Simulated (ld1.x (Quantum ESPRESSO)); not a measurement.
## Plane-wave convergence, TM semilocal potential for Cu

copper (Cu), norm-conserving Troullier–Martins (semilocal form), made with ld1.x (Quantum ESPRESSO) 7.5 (Wu–Cohen, scalar-relativistic). Core [Ne], reference 3s2 3p6 3d10 4s1 4p0. Waves: 3s (bound): rc 0.75 bohr; 3d (bound): rc 1.05 bohr; 3p (bound): rc 0.65 bohr. Local part: the p channel. Core correction: a·sin(br)/r model core, default radius (core density twice the valence density).

Occupied shells without a wave of their own: 4s. They enter only through the test configuration that unscreens the potential, and ld1.x also counts them in the model core charge.

The pseudo-atom Hamiltonian at the reference potential is diagonalised in spherical Bessel functions j_l(qr) that vanish at 20 bohr, with q² up to the cutoff. All-electron valence levels (Ry): 3s -8.4135, 4s -0.3385, 3d -0.3722, 3p -5.2959, 4p -0.0450.

Question: How do the lowest levels (Ry) of each channel move with the cutoff, and are there ghosts?

Answer:

| cutoff (Ry) | s #1 | s #2 | s #3 | d #1 | d #2 | p #1 | p #2 | Σ f·Δε (mRy) |
| --- | --- | --- | --- | --- | --- | --- | --- | --- |
| 8 | -6.4000 | -0.2122 | 0.0215 | 0.0154 | 0.1258 | -1.1669 | 0.0089 | 32807.5 |
| 18 | -7.3388 | -0.2866 | 0.0136 | 0.0153 | 0.1253 | -3.0170 | -0.0130 | 19754.6 |
| 35 | -7.4677 | -0.2921 | 0.0132 | 0.0153 | 0.1248 | -4.7314 | -0.0350 | 9204.2 |
| 55 | -7.9611 | -0.3150 | 0.0112 | 0.0151 | 0.1236 | -5.2053 | -0.0431 | 5350.1 |
| 90 | -8.3405 | -0.3378 | 0.0093 | 0.0102 | 0.0464 | -5.2753 | -0.0448 | 4098.3 |
| 140 | -8.3748 | -0.3409 | 0.0091 | -0.3266 | 0.0160 | -5.2870 | -0.0449 | 588.4 |
| 230 | -8.4074 | -0.3422 | 0.0090 | -0.3720 | 0.0160 | -5.2955 | -0.0450 | 17.4 |
| 400 | -8.4131 | -0.3426 | 0.0089 | -0.3722 | 0.0160 | -5.2961 | -0.0450 | 0.0 |

Result: no extra level below or beside the all-electron valence levels (s, d, p tested); the semilocal form is local in each channel, so this says nothing of the separable form that plane-wave codes build from it; 10 mRy is reached at 260 Ry and 1 mRy at over 300 Ry.

ld1.x takes every shell without a wave as core, so the model core holds the 4s electrons as well and exchange and correlation see them twice. This cancels in the reference configuration, but the file is broken for other ones, and its errors say nothing about a proper core correction. Its largest configuration-test error is -859 meV.

Timing: the run behind this took 7.3 s of wall time on one thread (processor not recorded).
